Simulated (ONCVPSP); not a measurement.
**Pseudopotential generation for Sr (Z = 38): ONCV, Wu-Cohen, scalar-relativistic.**

* Element: Sr (Z = 38)
* Generator: ONCVPSP 4.0.1
* Type: optimised norm-conserving Vanderbilt (ONCV)
* Functional: Wu-Cohen
* Relativity: scalar-relativistic
* Frozen core: [Kr]
* Valence charge: 2
* Reference configuration: 5s2
* Partial waves: 5s: rc 3.10 bohr, ncon 4, nbas 7, qcut 1.8 1/bohr, 2 projectors, debl 2.9 Ha; p scattering state at 0.07 Ha: rc 2.90 bohr, ncon 4, nbas 7, qcut 3.3 1/bohr, 1 projector; d scattering state at 0.2 Ha: rc 2.40 bohr, ncon 4, nbas 8, qcut 4.6 1/bohr, 2 projectors, debl 0.7 Ha
* Local potential: polynomial inside 2.00 bohr (lpopt 5, dvloc0 -1 Ha)
* Core correction: Teter function, fcfact 4.25, rcfact 1.1

(1) Is a potential produced?

Answers

(1) No. ONCVPSP 4.0.1 stopped with "ERROR pspot: first pseudo wave function has node, program will stop": the optimised pseudo-wave of the first projector has a node, so the radial equation cannot be inverted for a potential. It happened in the p channel.

Cost: the ONCVPSP run behind this lasted 0.74 s of wall time on one thread (processor not recorded).
